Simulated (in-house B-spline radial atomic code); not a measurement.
Radial electron density of the hassium ion Hs⁺, [Rn] 5f14 6d5 7s2. Method: scalar-relativistic (X2C) BHandHLYP, spin-polarised, spherical fractional occupations, Fermi nucleus of rms radius 5.96664 fm. Calculated with a B-spline radial code for spherical atoms.

One-electron X2C: radii and densities carry no picture-change correction, so inner-shell <1/r> comes out high (for 1s by about 2 % at Z = 33, 5 % at 54, 10 % at 75, 30 % at 118) and <r> low.

Columns: r (bohr), 4πr²n(r) (electrons per bohr), bar.

```
0.000185    19.18 ####
0.000233    24.74 #####
0.000294    31.49 ######
 0.00037    39.51 ########
0.000466     49.1 ##########
0.000587    60.46 ############
 0.00074    73.76 ###############
0.000932    88.94 ##################
 0.00117    105.6 #####################
 0.00148    124.3 #########################
 0.00186    142.9 ############################
 0.00235    161.2 ################################
 0.00296    176.4 ###################################
 0.00373    186.7 #####################################
 0.00469    189.6 #####################################
 0.00591    184.1 ####################################
 0.00745    170.7 ##################################
 0.00938    154.1 ##############################
  0.0118    142.4 ############################
  0.0149      145 #############################
  0.0188    166.9 #################################
  0.0236    199.4 #######################################
  0.0298    223.1 ############################################
  0.0375    217.3 ###########################################
  0.0472    188.7 #####################################
  0.0595    174.2 ##################################
   0.075    197.8 #######################################
  0.0944    221.5 ############################################
   0.119    194.4 ######################################
    0.15    150.9 ##############################
   0.189    156.8 ###############################
   0.238    168.6 #################################
     0.3    122.6 ########################
   0.377    73.19 ##############
   0.475    66.69 #############
   0.599    64.03 #############
   0.754     45.8 #########
    0.95    28.95 ######
     1.2    18.01 ####
    1.51    10.48 ##
     1.9    5.787 #
    2.39    3.129 #
    3.01    1.464 
     3.8    0.499 
    4.78    0.112 
    6.03  0.01373 
    7.59 0.0008353 
    9.56 2.089e-05
```

On this grid the curve has 4 maxima, near 0.00469, 0.0298, 0.0944, 0.238 bohr.

The 6d up radial function P(r) = rR(r), positive near the nucleus:

```tsv
r (bohr)	P
0.00469	0.001272
0.00745	0.003953
0.0118	0.01177
0.0188	0.03301
0.0298	0.08024
0.0472	0.1543
0.075	0.1876
0.119	0.0294
0.189	-0.2388
0.3	-0.0709
0.475	0.3725
0.754	0.0353
1.2	-0.6789
1.9	-0.757
3.01	-0.372
4.78	-0.08091
7.59	-0.005322
```

Time and hardware: the calculation behind this took 0.72 s of wall time on one thread (processor not recorded).
